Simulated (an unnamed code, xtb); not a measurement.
Final energies of C2H6F2Si (drawn as C[Si](C)(F)F), multiplicity 1 in kcal/mol relative to the start "bond C3-H9 stretched by 1.4 A", each level at its own relaxed geometry (xtb for GFN2-xTB, else the unnamed code in def2-TZVP; the unnamed code runs restricted). An optimiser finds the nearest stationary point, so a lower structure may exist.

The structure taken as zero, at PBE0/def2-TZVP:

```xyz
11

C      1.4628    -0.6251    -0.1630
Si     0.0766     0.5894    -0.2577
C     -1.5411     0.0230     0.4262
F      0.5135     1.9232     0.5024
F     -0.1324     1.0075    -1.7838
H      1.2225    -1.5354    -0.7176
H      2.3741    -0.1985    -0.5882
H      1.6687    -0.9023     0.8737
H     -2.2946     0.8074     0.3240
H     -1.8993    -0.8636    -0.1025
H     -1.4509    -0.2258     1.4863
```
Charge 0, spin multiplicity 1.

| start | ends at PBE0 as | GFN2-xTB | PBE | PBE0 |
|---|---|---|---|---|
| positions of C1 and Si2 exchanged | CC(F)(F)[SiH3] (Cs) | 71.4 | 111.0 | ? |
| bond C3-H9 stretched by 1.4 A | same bonds (C2v) | 0.0 | 0.0 | 0.0 |

Q: Estimate the withheld PBE0 energies.

A: 
- positions of C1 and Si2 exchanged, PBE0: 114.9
